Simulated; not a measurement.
Consider the substitution at a C–Cl bond: `ClC[SiH2]Br` + `BO` → `BOC[SiH2]Br` + HCl.

Program: an electronic-structure code. Geometries: PBE0-D4/def2-TZVP. ΔE: electronic, gas phase. CCSD(T)/CBS adds triple-zeta CCSD(T) − MP2 to the extrapolated MP2 energy (def2 sets, frozen cores). This one scheme is used for every species. Functionals use def2-TZVPP. B3LYP here is the variant with VWN-RPA as its local correlation; programs differ in this. For Br outer-core shells are correlated without core-valence functions, which leaves a few kJ/mol of doubt a bond. Scalar relativity is left out up to krypton. Each species was taken in one conformer, which may not be the lowest.

`ClC[SiH2]Br`:

Z-matrix (Å, degrees):
```
C
Si 1 1.876
Cl 1 1.780 2 110.8
H 1 1.092 2 110.1 3 119.3
H 1 1.090 2 111.5 3 -120.4
Br 2 2.214 1 109.7 3 65.6
H 2 1.484 1 109.0 3 -176.3
H 2 1.479 1 110.2 3 -54.1
```

`BO`:

```xyz
5

B     0.145   -0.018    0.395
O     0.092    0.410   -0.882
H     0.987    0.468    1.092
H    -0.625   -0.850    0.794
H    -0.600   -0.010   -1.399
```

`BOC[SiH2]Br`:

Z-matrix (Å, degrees):
```
C
O 1 1.417
Si 1 1.886 2 110.5
H 1 1.096 2 108.3 3 -119.4
H 1 1.096 2 111.1 3 122.3
B 2 1.344 1 121.9 3 -107.2
Br 3 2.219 1 108.2 2 61.7
H 3 1.480 1 111.3 2 -56.9
H 3 1.483 1 109.5 2 180.0
H 6 1.202 2 120.1 1 -3.8
H 6 1.195 2 116.5 1 177.2
```

HCl:

Cartesian coordinates in Å:
```
Cl -0.619 -0.095 0.129
H 0.619 0.095 -0.129
```

Is it downhill or uphill in electronic energy at CCSD(T)/CBS, and by how much? (An estimate is asked.)

The program gave: Uphill: ΔE = +29.1 kJ/mol.

What do these levels give: PBE0-D4, PBE, B3LYP, CCSD(T)/def2-TZVPP, MP2/def2-QZVPP, HF/CBS(def2)? (Best estimate.)

The calculation gave: PBE0-D4 28.3, PBE 29.0, B3LYP 27.1, CCSD(T)/def2-TZVPP 24.9, MP2/def2-QZVPP 33.7, HF/CBS(def2) 27.0 kJ/mol.

Largest T1 diagnostic among the species: 0.014.

Wall times of runs on species here (2 to 11 atoms): PBE0-D4/def2-TZVPP single point (4 runs), 0.2 to 3.2 s each on 2 to 4 threads; PBE0-D4/def2-TZVP relaxation (4 runs), 0.65 to 23 s each on 2 to 4 threads; MP2/def2-QZVPP single point (2 runs), 11 to 17 s each on 4 threads; CCSD(T)/def2-TZVPP single point (4 runs), 0.25 to 99 s each on 2 to 4 threads. They ran on AMD EPYC 9R45 or Arm Neoverse V1 (where recorded). Some hosts were shared with other jobs. The program was a development build.
